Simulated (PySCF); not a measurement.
## How methods differ on the ionisation energy of Lr(74+)

Lr(74+) [Ar] 3d10 4s1 [4s1/2^1, M_J = 1/2] → Lr(75+) [Ar] 3d10, as a difference of total energies. All numbers are calculated (PySCF 2.14, the two-component X2C-1e Hamiltonian, in an even-tempered Gaussian basis (15 s from 16 bohr⁻², ratio 2.8; 14 p from 21 bohr⁻², ratio 2.8; 8 d from 37 bohr⁻², ratio 2.8; 4 f from 79 bohr⁻², ratio 3)). Correlated levels: [Ne] frozen; the 66 highest virtual spinors dropped. "Screened" scales the spin-orbit matrix elements by Boettger's factors to mimic the two-electron term; Breit and QED terms are absent.

| method | ionisation energy (eV) |
| --- | --- |
| GHF (spin-free) | 6353.1 |
| GMP2 (spin-free) | 6354.6 |
| GHF (screened spin-orbit) | 6350.1 |
| GMP2 (screened spin-orbit) | 6351.5 |

Breit and QED terms and the two-electron picture change are absent.

For comparison: 6390 ± 90 eV (theoretical estimate listed by NIST; NIST Atomic Spectra Database, ionization energies).
